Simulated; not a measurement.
The structure below was handed to an optimiser as a first guess. [SiH3]−, start shape: trigonal planar.

```xyz
4

Si     0.0000     0.0000     0.0000
H      1.4219     0.0000     0.0000
H     -0.7110     1.2314     0.0000
H     -0.7110    -1.2314     0.0000
```
Charge -1, spin multiplicity 1.

Q: What does the optimisation end at, by frozen-core CCSD(T)/def2-TZVPD, restricted as run?

A: After 4 energy evaluations the energy has fallen by 2.59 kcal/mol and the intended bonds are there, in a shape that is trigonal planar. The end point (D3h): first-order saddle, 972i cm⁻¹. The lowest imaginary mode moves mainly H2, H3, H4. The symmetry of the start probably held the run here.
Displaced along the imaginary mode, the structure relaxes by a further 29.3 kcal/mol and now the bonds are those of the previous point, in a shape that is pyramidal, angles summing to 283° (now against before: H–Si 1.54 against 1.48 Å; sorted bond angles differing by up to 26°). The end point (C3v): minimum.

Final geometry:
Bond lengths (Å): Si1–H2 1.544, Si1–H3 1.544, Si1–H4 1.544; angles (°): H2–Si1–H3 94.4, H2–Si1–H4 94.4, H3–Si1–H4 94.4.

At the first point: The log notes that the restricted HF determinant, a minimum among restricted ones, is lowered by spin polarisation, as is common in HF with low-lying triplets, stretched bonds or diradicals. Bonds are judged by distance (1.2 times the sum of covalent radii, 1.32 for bridging hydrogen, 1.5 where pieces are held stiffly; atoms across a flat four-ring of two O, N, S or halogen bridges, and doubly bridged s-block atoms, are not joined).
